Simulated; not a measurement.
Consider the redistribution: `[OH][Al]([F])[ZnH]` + `CCO[SiH3]` → `C[CH2][ZnH]` + `[OH][Al]([F])[O][SiH3]`.

Computed with an electronic-structure code on PBE0-D4/def2-TZVP structures; ΔE is electronic, products minus reactants. CCSD(T)/CBS adds triple-zeta CCSD(T) − MP2 to the extrapolated MP2 energy (def2 sets, frozen cores). Functionals use def2-TZVPP. B3LYP here is the variant with VWN-RPA as its local correlation; programs differ in this. HSE06 is defined as in plane-wave codes. Scalar relativity is left out up to krypton. One conformer a species, not always the lowest.

`[OH][Al]([F])[ZnH]`:

```xyz
6

O     1.379    1.162   -0.050
Al   -0.116    0.454    0.313
F    -1.146    1.296    1.305
Zn   -0.709   -1.763   -0.625
H     1.671    2.012    0.276
H    -1.079   -3.160   -1.219
```

`CCO[SiH3]`:

Z-matrix (Å, degrees):
```
C
C 1 1.508
H 1 1.092 2 110.5
H 1 1.093 2 110.4 3 120.1
H 1 1.092 2 110.5 3 -119.9
O 2 1.416 1 109.3 3 59.9
H 2 1.098 1 110.3 3 -60.9
H 2 1.099 1 110.3 3 -179.2
Si 6 1.642 2 122.3 1 -180.0
H 9 1.491 6 111.0 2 59.9
H 9 1.481 6 106.6 2 -180.0
H 9 1.491 6 111.0 2 -59.9
```

`C[CH2][ZnH]`:

Cartesian coordinates in Å:
```
C -0.812 -0.734 -0.316
C 0.275 -0.113 0.561
Zn 1.124 1.493 -0.162
H -1.636 -0.039 -0.501
H -1.247 -1.628 0.144
H -0.427 -1.036 -1.294
H 1.064 -0.848 0.757
H -0.137 0.141 1.545
H 1.796 2.764 -0.734
```

`[OH][Al]([F])[O][SiH3]`:

Z-matrix (Å, degrees):
```
Si
O 1 1.627
H 1 1.486 2 110.0
H 1 1.486 2 109.4 3 119.7
H 1 1.486 2 110.3 3 -120.5
Al 2 1.669 1 167.2 3 71.7
F 6 1.638 2 119.8 1 -1.3
O 6 1.679 2 123.0 1 178.7
H 8 0.955 6 123.0 2 -0.0
```

```csv
level,ΔE (kJ/mol),difference from CCSD(T)/CBS
PBE-D4,-141.9,25.0
revPBE-D4,-142.8,24.1
B97M-V,-155.7,11.2
B3LYP-D4,-156.2,10.7
HSE06-D4,-147.7,19.2
CAM-B3LYP-D4,-159.1,7.8
PBE,-141.0,25.9
PBE0,-147.0,19.9
r2SCANh,-164.5,2.4
CAM-B3LYP,-158.2,8.7
HF/def2-SVP,-150.7,16.2
CCSD(T)/def2-SVP,-156.8,10.1
SCS-MP2/def2-TZVPP,-176.3,-9.4
CCSD(T)/def2-TZVPP,-166.7,0.2
HF/def2-QZVPP,-156.3,10.6
CCSD/CBS(def2),-167.0,-0.1
CCSD(T)/CBS,-166.9,0
```

Largest T1 diagnostic among the species: 0.015.

In def2-TZVPP, CCSD(T) changes the Hartree–Fock value by −12.4 kJ/mol (the triples alone add +0.1 kJ/mol) and MP2 changes it by −29.7 kJ/mol. Leaving LDA and LC-ωPBE aside and taking each functional with its dispersion term where it has one, the values, not all of them listed here, spread over 23.1 kJ/mol, from B2PLYP to PBE-D4. From BLYP to BHLYP (50 % exact exchange), in def2-TZVPP and without D4, ΔE moves by −7.6 kJ/mol.

CCSD(T)/CBS has its own doubt, a few kJ/mol, so smaller differences from it don't rank the levels.

Wall-clock times of runs on species here (6 to 12 atoms): revPBE-D4/def2-TZVPP single point (4 runs), 1.4 to 2.4 s each on 2 to 4 threads; LC-wPBE/def2-TZVPP single point (3 runs), 1.8 to 3.1 s each on 2 to 4 threads; CAM-B3LYP-D4/def2-TZVPP single point (4 runs), 2.2 to 4.3 s each on 2 to 4 threads; B97M-V/def2-TZVPP single point (4 runs), 6 to 11 s each on 2 to 4 threads; PBE0-D4/def2-TZVP relaxation (4 runs), 11 to 62 s each on 2 to 4 threads; CCSD(T)/def2-TZVPP single point (2 runs), 84 s to 1.8 min each on 4 threads. They ran on Arm Neoverse V1 or Arm Neoverse V2. The hosts were shared, so the times are rough. The program was a development build.
